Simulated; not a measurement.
Born–Oppenheimer molecular dynamics of CH$_{7}$BClNO (12 atoms, charge 0, multiplicity 1). It starts at the highest image of a converged band, a first-order saddle point between two minima.

Computed with RKS r2SCAN/def2-SVP.

```json
{
 "ensemble": "NVE (velocity Verlet)",
 "time step": "0.5 fs",
 "steps asked": "200",
 "starting velocities drawn for": "300 K",
 "seed": "5376"
}
```

First frame:

```xyz
12
Properties=species:S:1:pos:R:3
B 0.013 -0.037 0.199
N -0.056 0.167 1.721
H -0.935 -0.071 2.178
H 0.744 -0.218 2.227
O 1.238 -0.490 -0.173
H 1.345 -0.537 -1.131
C -1.316 -0.098 -0.624
H -1.748 -1.115 -0.567
H -2.064 0.617 -0.252
H -1.149 0.128 -1.689
Cl 0.254 2.569 0.411
H 0.062 1.321 1.566
```

Problem. What does the run give?

Solution. All steps were run.

```yaml
steps_done: 200
time_covered: 100 fs
mean_temperature_over_the_second_half: 407 K
spread_of_the_potential_energy_over_the_second_half: 5.1 meV per atom
mean_potential_energy_of_the_second_half_above_the_start: -11.4 meV per atom
```

The conserved energy stayed within 0.16 meV per atom of its start (net change 0.12 meV per atom), so the integration is sound. The kinetic energy rose, since the run started high on the potential surface and went downhill. A run of 0.1 ps of so small a system gives no equilibrium averages. The orbitals stay closed-shell, which can raise the energy where a bond breaks towards radicals; this wasn't checked here.

Problem. What happens to the structure?

Solution. Between its relaxed ends the band would form B1–Cl11, N2–H12 and break Cl11–H12. These pairs go: B1–Cl11 2.63 → 2.02 Å, N2–H12 1.17 → 1.03 Å, Cl11–H12 1.71 → 3.45 Å. In the last frame they stand as after the step (other bonds may differ from the relaxed reactants and products). It ends as one piece, CH7BClNO. Pairs count as bonded within 1.25 times the sum of covalent radii (0.12 Å more for H–H). Another seed would give other details.

Problem. How do temperature and energy run in time?

Solution. 
| time (fs) | T (K) | potential energy less start (eV) | conserved less start (meV/atom) |
| --- | --- | --- | --- |
| 0 | 300 | 0.000 | 0.00 |
| 5 | 154 | 0.190 | 0.07 |
| 10 | 204 | 0.125 | 0.05 |
| 15 | 205 | 0.123 | 0.09 |
| 20 | 212 | 0.115 | 0.12 |
| 25 | 281 | 0.026 | 0.13 |
| 30 | 336 | -0.045 | 0.16 |
| 35 | 451 | -0.193 | 0.14 |
| 40 | 547 | -0.317 | 0.13 |
| 45 | 504 | -0.262 | 0.13 |
| 50 | 480 | -0.232 | 0.10 |
| 55 | 441 | -0.181 | 0.07 |
| 60 | 314 | -0.017 | 0.09 |
| 65 | 446 | -0.188 | 0.04 |
| 70 | 456 | -0.201 | 0.04 |
| 75 | 415 | -0.148 | 0.04 |
| 80 | 379 | -0.101 | 0.05 |
| 85 | 371 | -0.091 | 0.06 |
| 90 | 403 | -0.132 | 0.08 |
| 95 | 447 | -0.190 | 0.07 |
| 100 | 366 | -0.084 | 0.12 |

Time of the run: 5.9 min on 4 threads of Arm Neoverse V2, on a shared host, peak memory 0.17 GiB.
